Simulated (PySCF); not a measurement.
## ZrCpH3: computed shieldings and shifts

ZrCpH3, C5H8Zr, point group C1.

Geometry (Å), atoms numbered from 1 in this order:
```xyz
14

Zr   -0.019   -0.001   -1.432
C    -1.191   -0.086    0.745
C    -0.443    1.117    0.744
C     0.929    0.767    0.713
C     1.027   -0.646    0.710
C    -0.287   -1.176    0.734
H    -2.278   -0.162    0.729
H    -0.849    2.126    0.758
H     1.768    1.462    0.677
H     1.953   -1.218    0.678
H    -0.558   -2.230    0.735
H     1.770   -0.008   -1.962
H    -0.913    1.570   -1.881
H    -0.929   -1.558   -1.904
```

GIAO calculations in PySCF 2.14 on the PBE0-D3(BJ)/def2-SVP structure: isolated species, scalar relativity only through the core potential, equivalent atoms averaged; basis pcSseg-1 (def2-TZVP on Zr).

Question: Give the isotropic shieldings (ppm) with B3LYP, PBE0.

Answer: 
| atoms | environment | B3LYP | PBE0 |
| --- | --- | --- | --- |
| C2/C3/C4/C5/C6 | carbon bonded to 2 C, Zr, H | 62.7 | 68.9 |
| H7/H8/H9/H10/H11 | hydrogen on a carbon bonded to 2 C, Zr | 24.75 | 24.55 |
| H12/H13/H14 | hydrogen on a Zr bonded to 5 C | 26.39 | 26.28 |
| HOMO–LUMO gap (eV) | – | 5.55 | 5.98 |

Question: And the chemical shifts, against references computed in the same way?

Answer: 
```
           atoms  nucleus, reference  B3LYP   PBE0
  C2/C3/C4/C5/C6       $^{13}$C, TMS  116.5  115.6
H7/H8/H9/H10/H11        $^{1}$H, TMS   6.63   6.72
     H12/H13/H14        $^{1}$H, TMS   4.99   4.99
```

Question: Which part of the shielding of C2/C3/C4/C5/C6 depends on the functional?

Answer: Diamagnetic: B3LYP 251, PBE0 251 ppm; paramagnetic: B3LYP -189, PBE0 -182 ppm. The diamagnetic part, set mainly by inner electrons, hardly moves; the paramagnetic part goes with low-lying magnetically allowed excitations and carries the spread.

Zr is described by an effective core potential, so it has no shielding of its own here; spin–orbit effects on the atoms bonded to it, which can be large, are absent, and the values of these neighbours are rough. The averaged C atoms aren't alike in the static structure (σ from 52 to 73 ppm); the average presumes fast exchange among these sites.

Wall time of the runs with 14 atoms in the input: B3LYP/pcSseg-1 Zr:def2-TZVP NMR shielding, 16 s; PBE0/pcSseg-1 Zr:def2-TZVP NMR shielding, 22 s. They ran on one thread of Intel Xeon 6975P-C. Each time covers all that its run computed. The hosts were shared with other jobs.
